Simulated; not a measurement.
Reactions of CH5ClGeO, SMILES `O[CH](Cl)[GeH3]`.

Computed with an electronic-structure code on PBE0-D4/def2-TZVP structures; ΔE is electronic, products minus reactants. CCSD(T)/CBS adds triple-zeta CCSD(T) − MP2 to the extrapolated MP2 energy (def2 sets, frozen cores). This one scheme is used for every species. Functionals use def2-TZVPP. def2 core potentials past Kr. For Br, Ge, I outer-core shells are correlated without core-valence functions, which leaves a few kJ/mol of doubt a bond. Scalar relativity is left out up to krypton. One conformer a species, not always the lowest.

```
                                                                   reaction  ωB97X-V (kJ/mol)  HF/CBS(def2) (kJ/mol)  CCSD/CBS(def2) (kJ/mol)  PBE0-D4 (kJ/mol)
                                  `O[CH](Cl)[GeH3]` + HI → `OC(Cl)I` + GeH₄                25                     32                       26                19
`O[CH](Cl)[GeH3]` + `CN[SiH2][SiH3]` → `[SiH3][SiH2][NH][GeH3]` + `CC(O)Cl`               -96                   -108                      -99               -93
                                 `O[CH](Cl)[GeH3]` → `[CH3][GeH]([OH])[Cl]`              -271                   -294                     -280              -268
                         `O[CH](Cl)[GeH3]` + HBr → `Cl[CH]([GeH3])Br` + H₂O                -7                      1                      -20               -10
                              `O[CH](Cl)[GeH3]` + CH₃OH → `COC(O)Cl` + GeH₄                -6                    -11                        7                -2
    `O[CH](Cl)[GeH3]` + `[SiH3]C1C=N1` → `[GeH3][CH]1C=N1` + `OC([SiH3])Cl`                 2                      2                        3                 2
             `O[CH](Cl)[GeH3]` + `CCOB(O)O` → `OB(O)[O][GeH3]` + `CCC(O)Cl`              -119                   -129                     -120              -115
```

Q: Give the CCSD(T)/CBS values in the same order. (An estimate is asked.)

A: Computed: 22, -98, -276, -22, 6, 3, -120 kJ/mol.

Largest T1 diagnostic: 0.012, for `[SiH3]C1C=N1`.

Wall-clock times of runs on species here (2 to 13 atoms): PBE0-D4/def2-TZVPP single point (19 runs), 0.2 to 5.5 s each on 2 to 4 threads, plus one NVIDIA H100 GPU for one of the runs; PBE0-D4/def2-TZVP vibrational analysis (18 runs), 0.8 s to 3.3 min each on 2 to 4 threads. They ran on various AMD EPYC and Arm Neoverse processors (where recorded). Some hosts and some GPUs were shared with other jobs. The program was a development build.
